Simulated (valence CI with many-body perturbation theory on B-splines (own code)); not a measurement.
Sensitivity of CI+MBPT for Mc82+

Calculated by valence CI with perturbative core correlation (CI+MBPT): five valence electrons over a frozen Dirac-Fock core [Ar] 3d10, a basis of 6 s, 6 p, 5 d, 3 f, 1 g functions for each j, with the one-electron correlation potential Σ1, the two-electron term Σ2, the three-electron term Σ3, Breit, model QED; selected CI, second order for the rest, scaled by the run's own slope (own B-spline code, finite nucleus).

No measured spectrum was set against this ion. As an estimate, large intervals hold to a few tenths of a per cent, small ones and those within an open d or f shell to about a per cent. Among the levels kept, up to 490 cm⁻¹ of a level comes from second order outside the variational space, and about a tenth of that is noise between levels of different J, which matters for small intervals. The start configuration was taken from a lighter ion of the sequence.

The reference run has the lowest level (4s^2 4p1/2^2 4p3/2) J=3/2 and an ionisation energy of 7077.82 eV. Its largest variational space holds 9999 state functions.

Levels are named by their leading jj configuration (3d3/2^4 stands for four electrons in 3d with j = 3/2), which in mixed levels can hold well under half, so a name can repeat and another be missing. Letters in brackets count levels of one name in rising energy.

Changed runs:
A. scale of Σ1 1 → 0
B. scale of Σ1 1 → 0; core polarisation of operators on → off
C. screening of Σ1 on → off
D. size limit of the variational space 10000 → 100; second order for the rest on → off (bad on purpose)

Excitation energies of the reference run in cm⁻¹, and shifts in cm⁻¹:

| Level | Reference | A | B | C | D |
| --- | --- | --- | --- | --- | --- |
| (4s^2 4p1/2^2 4d3/2) J=3/2 | 2510350 | +4158 | +4158 | -117 | +3939 |
| (4s^2 4p1/2^2 4d5/2) J=5/2 | 4189590 | +1544 | +1544 | -11 | +7155 |
| (4s^2 4p1/2^2 4f5/2) J=5/2 | 6844990 | +2670 | +2670 | +116 | +1577 |
| (4s^2 4p1/2^2 4f7/2) J=7/2 | 7390030 | +637 | +637 | +174 | +296 |
| (4s^2 4p1/2 4p3/2^2) J=3/2 | 8907180 | -8073 | -8073 | +336 | +2.3 |
| (4s^2 4p1/2 4p3/2^2) J=5/2 | 8978470 | -8057 | -8057 | +335 | +508 |
| (4s^2 4p1/2 4p3/2^2) J=1/2 | 9083760 | -8071 | -8071 | +336 | -342 |
| (4s 4p1/2^2 4p3/2^2) J=5/2 | 10686600 | -5219 | -5219 | +236 | +2954 |
| (4s 4p1/2^2 4p3/2^2) J=1/2 | 10915000 | -5192 | -5192 | +236 | -104 |
| (4s 4p1/2^2 4p3/2^2) J=3/2 | 10925900 | -5129 | -5129 | +235 | +5216 |
| (4s^2 4p1/2 4p3/2 4d3/2) J=5/2 [a] | 11393600 | -3904 | -3904 | +219 | +5361 |
| (4s^2 4p1/2 4p3/2 4d3/2) J=3/2 [a] | 11410800 | -3923 | -3923 | +219 | +3328 |
| Ionisation energy (eV) | 7077.82 | -1.80 | -1.80 | +0.05 | -1.49 |

Time and hardware: 5 timed runs behind this needed 18 to 32 s of wall time each (median 31 s), on one thread of Intel Xeon Platinum 8488C (Sapphire Rapids). The hosts were shared, so the times are rough.
